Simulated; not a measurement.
Reactions of CH$_{8}$AsNSi, SMILES `CN[SiH2][AsH2]`.

Gas-phase electronic energies from the program, PBE0-D4/def2-TZVP geometries. CCSD(T)/CBS adds triple-zeta CCSD(T) − MP2 to the extrapolated MP2 energy (def2 sets, frozen cores). This one scheme is used for every species. DFT in def2-TZVPP. For As, Ge, Se outer-core shells are correlated without core-valence functions, which leaves a few kJ/mol of doubt a bond. Scalar relativity is left out up to krypton. Each species was taken in one conformer, which may not be the lowest.

| reaction | CCSD(T)/CBS(def2) (eV) |
| --- | --- |
| `CN[SiH2][AsH2]` + `[SiH3]C[SeH]` → `[SiH3]C[AsH2]` + `CN[SiH2][SeH]` | ? |
| `CN[SiH2][AsH2]` + `OC[SiH2]O` → `OC[SiH2][AsH2]` + `CN[SiH2]O` | -0.22 |
| `CN[SiH2][AsH2]` + H₂O → `O[SiH2][AsH2]` + CH₃NH₂ | -0.35 |
| `CN[SiH2][AsH2]` → `[SiH3][AsH2]` + `C=N` | 1.75 |
| `CN[SiH2][AsH2]` → `C[AsH]N[SiH3]` | -0.02 |
| `CN[SiH2][AsH2]` + `C[SiH2][SiH](C)F` → `C[SiH2][SiH2][AsH2]` + `CN[SiH](C)F` | ? |
| `CN[SiH2][AsH2]` + `CC(=O)O` → `CC(=O)O[AsH2]` + `CN[SiH3]` | 0.62 |
| `CN[SiH2][AsH2]` + `C=N` → `C=N[SiH2]NC` + `[AsH3]` | -0.18 |
| `CN[SiH2][AsH2]` + `S[S][GeH3]` → `[GeH3][S]S[AsH2]` + `CN[SiH3]` | ? |
| `CN[SiH2][AsH2]` + `CB1CC1` → `[AsH2]CB1CC1` + `CN[SiH3]` | 0.44 |

Fill in the missing values. (Best estimate.)

Computed: `CN[SiH2][AsH2]` + `[SiH3]C[SeH]` → `[SiH3]C[AsH2]` + `CN[SiH2][SeH]`: -0.68 eV; `CN[SiH2][AsH2]` + `C[SiH2][SiH](C)F` → `C[SiH2][SiH2][AsH2]` + `CN[SiH](C)F`: -0.45 eV; `CN[SiH2][AsH2]` + `S[S][GeH3]` → `[GeH3][S]S[AsH2]` + `CN[SiH3]`: +0.10 eV.

Largest T1 diagnostic: 0.015, for `CC(=O)O[AsH2]`.

Wall-clock times of runs on species here (3 to 14 atoms): PBE0-D4/def2-TZVPP single point (25 runs), 0.2 to 11 s each on 2 to 4 threads, plus one NVIDIA H100 GPU for one of the runs; PBE0-D4/def2-TZVP vibrational analysis (22 runs), 0.8 s to 3.5 min each on 2 to 4 threads. They ran on various AMD EPYC, Arm Neoverse and Intel Xeon processors (where recorded). Some hosts and some GPUs were shared, and the program was a development build.
